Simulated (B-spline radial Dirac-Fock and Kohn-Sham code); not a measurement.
## Muonic X-ray lines of ²²⁴Fr

Nucleus: ²²⁴Fr, Fermi distribution (skin thickness 2.3 fm), rms radius 5.7061 fm (measured, Angeli and Marinova 2013).

Calculated with a radial finite-basis atomic code, using the Dirac equation of a negative muon with reduced mass in the field of a spherical finite nucleus, with the Uehling potential to all orders; nuclear polarisation, deformation, hyperfine structure, self-energy, higher-order vacuum polarisation, relativistic recoil and electron screening are left out.

| transition | energy (keV) | point nucleus, no QED (keV) |
| --- | --- | --- |
| 2p3/2 → 1s1/2 | 6183 | 18550 |
| 2p1/2 → 1s1/2 | 5977 | 17830 |
| 3p3/2 → 1s1/2 | 9001 | 21560 |
| 3d5/2 → 2p3/2 | 2758 | 3070 |
| 3d3/2 → 2p1/2 | 2910 | 3735 |
| 4f7/2 → 3d5/2 | 1057 | 1053 |
| 4f5/2 → 3d3/2 | 1099 | 1099 |
| 5g9/2 → 4f7/2 | 486.3 | 483.9 |
| 6h11/2 → 5g9/2 | 262.9 | 261.9 |

The 2p fine-structure splitting is 205.4 keV, and 2s lies 1413 keV above 2p1/2.
